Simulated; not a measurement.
All-electron atom: Mg in [Ne] 3s2. Calculated with a radial shooting solver on a logarithmic mesh with Libxc functionals: scalar-relativistic Kohn-Sham, LDA (Slater exchange, Perdew-Zunger correlation), spin-polarised, spherical densities, finite nucleus; Fermi nuclear charge, rms radius 3.057 fm.

Radial electron density D(r) = 4 pi r^2 rho(r):

```
   r/bohr * D(r) (the largest magnitude, 13.3, reaches the edge; | marks zero)
 0.004194 |*
 0.005375 |*
 0.006888 | *
 0.008826 |   *
   0.0114 |     *
  0.01461 |        *
  0.01872 |            *
  0.02399 |                  *
  0.03074 |                         *
   0.0394 |                                  *
  0.05049 |                                           *
  0.06522 |                                                  *
  0.08357 |                                                      *
   0.1071 |                                                    *
   0.1372 |                                             *
   0.1759 |                                    *
   0.2254 |                              *
   0.2888 |                                *
   0.3731 |                                       *
    0.478 |                                             *
   0.6126 |                                         *
    0.785 |                              *
    1.006 |                 *
    1.289 |       *
    1.652 |   *
    2.134 |  *
    2.735 |  *
    3.504 | *
     4.49 |*
    5.754 *
    7.374 *
    9.449 *
```

D(r) has 2 maxima, at r = 0.0877, 0.498 bohr, and minima at 0.240 bohr, inside which lie 2.21 electrons.

The calculation behind this took 0.11 s on one thread (processor not recorded).
